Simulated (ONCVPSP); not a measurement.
# Logarithmic derivatives: uranium, ONCV

U (Z = 92), optimised norm-conserving Vanderbilt (ONCV), made with ONCVPSP 4.0.1 (revPBE, scalar-relativistic). Core [Xe] 4f14 5d10 6s2, reference 5f3 6p6 6d1 (charge +2). Waves: s scattering state at 0.36 Ha: rc 3.05 bohr, ncon 3, nbas 8, qcut 1.8 1/bohr, 3 projectors, debl 2.2 Ha; 6p: rc 2.20 bohr, ncon 4, nbas 8, qcut 5.4 1/bohr, 3 projectors, debl 1.5 Ha; 6d: rc 3.60 bohr, ncon 4, nbas 9, qcut 4.2 1/bohr, 2 projectors, debl 0.3 Ha; 5f: rc 1.30 bohr, ncon 4, nbas 8, qcut 8.7 1/bohr, 2 projectors, debl 3 Ha. Local part: polynomial inside 0.85 bohr (lpopt 5, dvloc0 2 Ha). Core correction: Teter function, fcfact 3.75, rcfact 1.6.

In the s channel the program set the typed energies aside and used 0.050, 2.250, 4.450 Ha. In the d channel the program set the typed energies aside and used -0.518, 0.250 Ha.

The phase is arctan(r·R′/R) of the radial function R(r), unwrapped; energies in Ha, scanned from -3 to 5 Ha. A pole is an energy at which the radial function vanishes at the test radius. The pseudo phase is shifted by a multiple of π to meet the all-electron one at the reference energy, and phase errors are pseudo minus all-electron; the curves can meet again beyond the range given. Levels narrower than the energy grid can be missing from the lists of poles. n/a: not evaluated, since a narrow level or a reset projector energy made the automatic matching unsafe.

| channel | radius (bohr) | reference energy (Ha) | poles, all-electron | poles, pseudo | unbroken range about the reference energy with phases within 0.05 rad | phase error 1 Ha above the reference energy (rad) |
| --- | --- | --- | --- | --- | --- | --- |
| s | 3.09 | 0.05 | -2.21, 0.64, 4.50 | 0.63, 4.50 | n/a | n/a |
| p | 2.24 | -1.33 | -0.56 | -0.56 | the whole range | -0.000 |
| d | 3.65 | -0.52 | -0.33, 1.55, 4.48 | -0.33, 1.53, 3.96 | below 2.3 | -0.000 |
| f | 1.32 | -0.60 | 1.96 | 1.96 | the whole range | +0.000 |

Note: ghosts flagged at negative energy: s at -523.5 eV, p at -210.7 eV, d at -97.8 eV (a further GHOST(-) flag falls on a real empty level of the atom); GHOST(+) flagged for s at 173.1 eV. A true bound ghost makes a file unfit for plane-wave use.

Phases in the p channel:

```
E (Ha)  all-electron  pseudo
 -2.98         1.190   1.190
 -2.76         1.133   1.132
 -2.54         1.046   1.046
 -2.32         0.900   0.900
 -2.10         0.619   0.619
 -1.88         0.042   0.042
 -1.66        -0.688  -0.688
 -1.44        -1.110  -1.110
 -1.22        -1.318  -1.318
 -1.00        -1.435  -1.435
 -0.78        -1.513  -1.513
 -0.56        -1.570  -1.570
 -0.34        -1.617  -1.617
 -0.12        -1.659  -1.659
  0.10        -1.700  -1.700
  0.32        -1.743  -1.743
  0.54        -1.793  -1.793
  0.76        -1.854  -1.854
  0.98        -1.936  -1.936
  1.20        -2.059  -2.059
  1.42        -2.264  -2.264
  1.64        -2.640  -2.640
  1.86        -3.245  -3.245
  2.08        -3.797  -3.797
  2.30        -4.112  -4.112
  2.52        -4.285  -4.285
  2.74        -4.390  -4.390
  2.96        -4.460  -4.460
  3.18        -4.510  -4.510
  3.40        -4.548  -4.548
  3.62        -4.577  -4.578
  3.84        -4.602  -4.602
  4.06        -4.622  -4.623
  4.28        -4.640  -4.641
  4.50        -4.656  -4.656
  4.72        -4.670  -4.670
  4.94        -4.683  -4.684
```

The phases are scanned on a grid, which can step over a narrow ghost, so a range of agreement may be shorter than given.

The ONCVPSP run behind this took 6.8 s of wall time on one thread (processor not recorded).
